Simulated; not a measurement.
Reactions of `[SiH3][SiH2][GeH3]`.

Isolated molecules relaxed with PBE0-D4/def2-TZVP; ΔE leaves out vibrations. CCSD(T)/CBS adds triple-zeta CCSD(T) − MP2 to the extrapolated MP2 energy (def2 sets, frozen cores). This one scheme is used for every species. Double bonds are as drawn, so ΔE can hold a change between cis and trans. DFT in def2-TZVPP. For Br, Ge outer-core shells are correlated without core-valence functions, which leaves a few kJ/mol of doubt a bond. Scalar relativity is left out up to krypton. Each species was taken in one conformer, which may not be the lowest.

| reaction | HF/CBS(def2) (kJ/mol) | PBE-D4 (kJ/mol) | r2SCAN-D4 (kJ/mol) | B2PLYP (kJ/mol) |
| --- | --- | --- | --- | --- |
| `[SiH3][SiH2][GeH3]` + `N=CBO` → `OB/C=[N]/[GeH3]` + disilane | 17 | 48 | 42 | 31 |
| `[SiH3][SiH2][GeH3]` + `[CH2]1[NH][AlH]1` → `[SiH3][SiH2][N]1[CH2][AlH]1` + GeH₄ | -61 | -31 | -41 | -47 |
| `[SiH3][SiH2][GeH3]` + `CCS` → `CCS[SiH3]` + `[SiH3][GeH3]` | -55 | -37 | -44 | -48 |
| `[SiH3][SiH2][GeH3]` + H–F → `F[SiH2][GeH3]` + SiH₄ | -149 | -91 | -110 | -123 |
| `[SiH3][SiH2][GeH3]` + `C/C([SiH3])=C\F` → `C/[C]([GeH3])=C\F` + trisilane | 31 | 27 | 29 | 29 |
| `[SiH3][SiH2][GeH3]` + H₂S → `[SiH3][SiH2]S` + GeH₄ | -42 | -26 | -31 | -33 |
| `[SiH3][SiH2][GeH3]` + `CO[SiH](O)Br` → `CO[Si](O)([SiH3])Br` + `[SiH3][GeH3]` | 14 | 8 | 11 | 11 |
| `[SiH3][SiH2][GeH3]` + `CSB(O)F` → `C[S][GeH3]` + `OB(F)[SiH2][SiH3]` | 53 | 59 | 63 | 57 |
| `[SiH3][SiH2][GeH3]` + `F[CH2][GeH2][Cl]` → `[F][GeH2][SiH2][SiH3]` + `[CH3][GeH2][Cl]` | -176 | -159 | -167 | -172 |
| `[SiH3][SiH2][GeH3]` + `[AlH3]` → `[AlH2][SiH2][GeH3]` + SiH₄ | -9 | -10 | -9 | -10 |

Give the CCSD(T)/CBS values in the same order. (Estimate.)

Computed: 39, -44, -47, -109, 27, -30, 11, 59, -171, -9 kJ/mol.

Largest T1 diagnostic: 0.015, for `[CH2]1[NH][AlH]1`.

Wall-clock times of runs on species here (2 to 13 atoms): PBE-D4/def2-TZVPP single point (28 runs), 0.2 to 6 s each on 2 to 4 threads, plus one NVIDIA H100 GPU for one of the runs; PBE0-D4/def2-TZVP vibrational analysis (19 runs), 1.2 s to 6.6 min each on 2 to 4 threads. They ran on various AMD EPYC, Arm Neoverse and Intel Xeon processors (where recorded). Some hosts and some GPUs were shared, and the program was a development build.
